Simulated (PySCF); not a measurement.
H3Ga, singlet, geometry from GFN2-xTB (such geometries of metal compounds can be far from the true shape).

Input for PySCF:
```python
from pyscf import gto, scf, dft, solvent

mol = gto.M(
    atom='''
Ga    0.000000   -0.000000    0.000000
H     0.646902   -0.418078    1.364148
H    -0.337087    1.504294   -0.278643
H    -0.309814   -1.086216   -1.085505
''',
    basis='6-31g*',
    charge=0,
    spin=0,
    verbose=3,
)

mf = dft.RKS(mol)
mf.xc = 'pbe0'
mf.kernel()
mf.analyze()
```

**Question.** Estimate the nuclear repulsion energy that PBE0/6-31G* (PySCF) returns for this input.

**Answer.** 31.9997 Eh

**Question.** What HOMO energy does PBE0/6-31G* give?

**Answer.** -8.62 eV

**Question.** Predict the dipole moment from PBE0/6-31G*.

**Answer.** 0.00 D

**Question.** Estimate the number of basis functions that PBE0/6-31G* returns for this input.

**Answer.** 38

**Question.** Give the HOMO-LUMO gap at the level PBE0/6-31G*.

**Answer.** 6.80 eV

**Question.** Predict the total energy from PBE0/6-31G*.

**Answer.** -1926.0770 Eh
